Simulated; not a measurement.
Reaction (ligand exchange at the Al–O bond): `C#C[O][AlH][CH3]` + `[SiH3]N[SiH3]` → `[CH3][AlH][N]([SiH3])[SiH3]` + `C#CO`

Gas-phase electronic energies from the program, PBE0-D4/def2-TZVP geometries. CCSD(T)/CBS is the MP2 limit (def2-TZVPP, def2-QZVPP) plus CCSD(T) − MP2 in def2-TZVPP, frozen cores. This one scheme is used for every species. DFT in def2-TZVPP. B3LYP here is the variant with VWN-RPA as its local correlation; programs differ in this. Each species was taken in one conformer, which may not be the lowest.

`C#C[O][AlH][CH3]`:

Cartesian coordinates in Å:
```
C -1.129 0.351 2.491
C -1.191 -0.231 1.441
O -1.273 -0.862 0.329
Al -0.291 -0.792 -1.094
C 1.216 0.421 -1.105
H -1.085 0.859 3.422
H -0.805 -1.774 -2.211
H 1.887 0.209 -0.267
H 0.878 1.454 -0.977
H 1.794 0.364 -2.030
```

`[SiH3]N[SiH3]`:

```xyz
10

Si    0.382   -1.186   -0.940
N    -0.559   -0.249    0.162
Si   -0.184    1.270    0.889
H     1.734   -0.579   -0.996
H    -0.197   -1.206   -2.312
H     0.481   -2.600   -0.485
H    -1.479   -0.614    0.367
H     1.241    1.562    0.596
H    -0.398    1.223    2.361
H    -1.024    2.380    0.359
```

`[CH3][AlH][N]([SiH3])[SiH3]`:

Z-matrix (Å, degrees):
```
C
Al 1 1.946
H 1 1.095 2 110.7
H 1 1.094 2 112.4 3 -119.1
H 1 1.093 2 111.6 3 119.4
N 2 1.801 1 117.9 3 78.4
H 2 1.583 1 124.8 3 -101.0
Si 6 1.734 2 122.4 1 177.8
Si 6 1.735 2 120.1 1 -1.8
H 8 1.489 6 111.6 2 115.3
H 8 1.490 6 111.1 2 -124.8
H 8 1.486 6 109.0 2 -4.9
H 9 1.489 6 109.1 2 -167.3
H 9 1.488 6 111.0 2 -47.5
H 9 1.489 6 112.0 2 72.9
```

`C#CO`:

```xyz
5

C     0.293    0.140    1.064
C    -0.164    0.046   -0.039
O    -0.728   -0.029   -1.209
H     0.704    0.221    2.041
H    -0.104   -0.377   -1.857
```

| level | ΔE (kJ/mol) | difference from CCSD(T)/CBS |
| --- | --- | --- |
| r2SCAN-D4 | 54.7 | 2.9 |
| PBE0-D4 | 50.4 | -1.4 |
| B3LYP-D4 | 57.7 | 5.9 |
| ωB97X-V | 54.8 | 3.0 |
| B2PLYP | 62.4 | 10.6 |
| PBE | 56.6 | 4.8 |
| CCSD/def2-TZVPP | 53.9 | 2.1 |
| CCSD(T)/def2-TZVPP | 50.5 | -1.3 |
| MP2/CBS(def2) | 53.3 | 1.5 |
| CCSD/CBS(def2) | 55.2 | 3.4 |
| CCSD(T)/CBS | 51.8 | 0 |

Largest T1 diagnostic among the species: 0.013.

The D4 term adds −10.8 kJ/mol with B3LYP and −6.0 kJ/mol with PBE0; it sums over pairs of atoms, weighted by their polarisabilities, and B3LYP, whose exchange is more repulsive, gets the larger term. In def2-TZVPP, CCSD(T) changes the Hartree–Fock value by −21.6 kJ/mol (the triples alone add −3.4 kJ/mol) and MP2 changes it by −20.1 kJ/mol.

CCSD(T)/CBS has its own doubt, a few kJ/mol and more with outer-core shells, so smaller differences from it don't rank the levels.

Wall-clock times of runs on species here (5 to 15 atoms): PBE0-D4/def2-TZVPP single point (4 runs), 0.45 to 4.3 s each on 2 to 4 threads, plus one NVIDIA H100 GPU for one of the runs; wB97X-V/def2-TZVPP single point (4 runs), 1.1 to 12 s each on 2 to 4 threads, plus one NVIDIA H100 GPU for one of the runs; MP2/def2-QZVPP single point (2 runs), 4.7 to 32 s each on 2 threads, plus one NVIDIA H100 GPU for one of the runs; PBE0-D4/def2-TZVP vibrational analysis (3 runs), 10 s to 3.7 min each on 2 to 4 threads. They ran on various AMD EPYC and Arm Neoverse processors (where recorded). Some hosts and some GPUs were shared with other jobs. The program was a development build.
